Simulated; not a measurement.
Species: Fm13+. Configuration: [Hg] 5f(5/2: 5, 7/2: 0) 6p(1/2: 2, 3/2: 0). All-electron calculation, Dirac Kohn-Sham, relativistic LDA (MacDonald-Vosko exchange, VWN5 correlation), spin-unpolarised, spherical densities, finite nucleus; Fermi nuclear charge, rms radius 5.89 fm (estimated from 0.836 A^(1/3) + 0.57 fm). Program: a radial shooting solver on a logarithmic mesh with Libxc functionals. Some entries of the table are withheld. Estimate them.

orbital,occ.,eigenvalue (Ry),r(max) (bohr),<r> (bohr)
1s1/2,2,-10378.09,0.006971,0.01208
2s1/2,2,-2018.489,0.04278,0.04975
2p1/2,2,-1955.899,0.02971,0.03974
2p3/2,4,-1533.674,0.03970,0.05106
3s1/2,2,-536.4862,0.1213,0.1300
3p1/2,2,-507.2244,0.1115,0.1214
3p3/2,4,-407.6716,0.1311,0.1416
3d3/2,4,-361.6518,0.1000,0.1214
3d5/2,6,-342.3810,0.1051,0.1272
4s1/2,2,-156.0143,0.2685,0.2801
4p1/2,2,-142.3422,0.2635,0.2768
4p3/2,4,-115.2282,0.3006,0.3154
4d3/2,4,-93.60470,0.2868,(1)
4d5/2,6,-88.75347,0.2970,(2)
4f5/2,6,-60.13247,0.2471,0.3017
4f7/2,8,-58.77540,0.2515,0.3069
5s1/2,2,-49.20728,(3),0.5652
5p1/2,2,-43.49044,0.5544,0.5804
5p3/2,4,-36.24630,0.6265,0.6567
5d3/2,4,-27.74856,0.6588,0.7061
5d5/2,6,-26.61960,0.6805,0.7296
6s1/2,2,-19.65151,1.075,1.110
6p1/2,2,-17.53749,1.129,1.172
5f5/2,5,-16.77080,0.7645,0.8639
5f7/2,0,-16.54857,0.7762,0.8765
6p3/2,0,-15.61746,1.264,1.301

Answer. 
(1) 4d3/2 <r> (bohr): 0.3086
(2) 4d5/2 <r> (bohr): 0.3197
(3) 5s1/2 r(max) (bohr): 0.5443

The calculation behind this took 0.24 s (wall time) on one thread (processor not recorded).
